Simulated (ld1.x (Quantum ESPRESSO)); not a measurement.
Scattering properties, PAW potential for indium

```
Element                 : indium (In)
Generator               : ld1.x (Quantum ESPRESSO) 7.5
Type                    : PAW
Functional              : PBEsol
Relativity              : fully relativistic
Frozen core             : [Kr]
Valence charge          : 13
Reference configuration : 4d10 5s2 5p1
Partial waves           : 5s (bound): rcut 1.90, rcutus 2.35 bohr; 5s channel at 0.75 Ry: rcut 1.90, rcutus 2.35 bohr; 5p (bound): rcut 1.80, rcutus 2.40 bohr; 5p channel at 0.65 Ry: rcut 1.80, rcutus 2.40 bohr; 4d (bound): rcut 1.35, rcutus 1.45 bohr; 4d channel at -1 Ry: rcut 1.35, rcutus 1.45 bohr
Local potential         : all-electron potential smoothed inside 1.40 bohr (lloc = -1)
Core correction         : Bessel-smoothed model core inside 1.05 bohr
Augmentation charge     : PSQ, radius 1.55 bohr
```

Open shells are filled in proportion to 2j + 1 (rel_dist='average').

The phase is arctan(r·u′/u) with u = r·R(r), unwrapped; energies in Ry, scanned from -3 to 5 Ry. A pole is an energy at which the radial function vanishes at the test radius. The pseudo phase is shifted by a multiple of π to meet the all-electron one at the reference energy, and phase errors are pseudo minus all-electron; the curves can meet again beyond the range given. Levels narrower than the energy grid can be missing from the lists of poles.

| channel | radius (bohr) | reference energy (Ry) | poles, all-electron | poles, pseudo | unbroken range about the reference energy with phases within 0.05 rad | phase error 1 Ry above the reference energy (rad) |
| --- | --- | --- | --- | --- | --- | --- |
| s | 2.59 | -0.61 | 1.08 | 1.08 | below 4.3 | -0.000 |
| p1/2 | 2.59 | -0.20 | 2.21 | 2.22 | the whole range | -0.000 |
| p3/2 | 2.59 | -0.18 | 2.42 | 2.43 | the whole range | +0.000 |
| d3/2 | 2.59 | -1.40 | -1.29, 4.65 | -1.29, 4.67 | the whole range | -0.000 |
| d5/2 | 2.59 | -1.34 | -1.22, 4.70 | -1.22, 4.76 | the whole range | -0.000 |

The ghost test of this file was not conclusive.

Phases in the p3/2 channel:

```tsv
E (Ry)	all-electron	pseudo
-3.00	1.321	1.320
-2.76	1.308	1.307
-2.52	1.292	1.291
-2.28	1.274	1.273
-2.04	1.251	1.250
-1.80	1.224	1.223
-1.56	1.188	1.188
-1.32	1.143	1.142
-1.08	1.080	1.080
-0.84	0.990	0.989
-0.60	0.850	0.850
-0.36	0.618	0.618
-0.12	0.223	0.223
0.12	-0.319	-0.320
0.36	-0.777	-0.777
0.60	-1.057	-1.057
0.84	-1.222	-1.222
1.08	-1.328	-1.328
1.32	-1.400	-1.400
1.56	-1.453	-1.453
1.80	-1.494	-1.494
2.04	-1.527	-1.527
2.28	-1.556	-1.555
2.52	-1.580	-1.580
2.76	-1.603	-1.602
3.00	-1.623	-1.623
3.24	-1.644	-1.643
3.48	-1.664	-1.663
3.72	-1.685	-1.684
3.96	-1.707	-1.707
4.20	-1.731	-1.732
4.44	-1.758	-1.760
4.68	-1.790	-1.794
4.92	-1.830	-1.837
```

Cost: the calculation behind this needed 3.5 s of wall time on one thread (processor not recorded).
